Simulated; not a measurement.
Results of a calculation; reference values are marked as such.
Kr2+, configuration [Ar] 3d10 4s2 4p4 (the NIST ground configuration). Level of theory: scalar-relativistic Kohn-Sham, r2SCAN, spin-polarised, spherical densities, finite nucleus; open shells are filled with parallel spins first; meta-GGA in the generalised Kohn-Sham scheme; Fermi nuclear charge, rms radius 4.1884 fm (a radial shooting solver on a logarithmic mesh with Libxc functionals).

Unscreened Slater integrals over Kohn-Sham orbitals (hartree). They are taken over the spin-up orbitals.

| integral | value |
|---|---|
| F0(4p,4p) | 0.52246 |
| F2(4p,4p) | 0.27668 |
| F0(4p,4s) | 0.55573 |
| G1(4p,4s) | 0.37463 |
| F0(4p,3d) | 0.67613 |
| F2(4p,3d) | 0.14460 |
| G1(4p,3d) | 0.048264 |
| G3(4p,3d) | 0.044810 |
| F0(4s,4s) | 0.59763 |
| F0(4s,3d) | 0.76021 |
| G2(4s,3d) | 0.064545 |
| F0(3d,3d) | 1.6506 |
| F2(3d,3d) | 0.79434 |
| F4(3d,3d) | 0.50064 |

Derived for the open shells (J is the average intra-shell exchange parameter used in DFT+U). 4p: J = F2/5 = 0.05534 hartree; in LS coupling 1D lies 6 F2/25 = 0.06640 hartree above 3P.

Cost: the run behind this took 0.14 s of wall time on one thread of Arm Neoverse V2. The host was shared with other jobs.
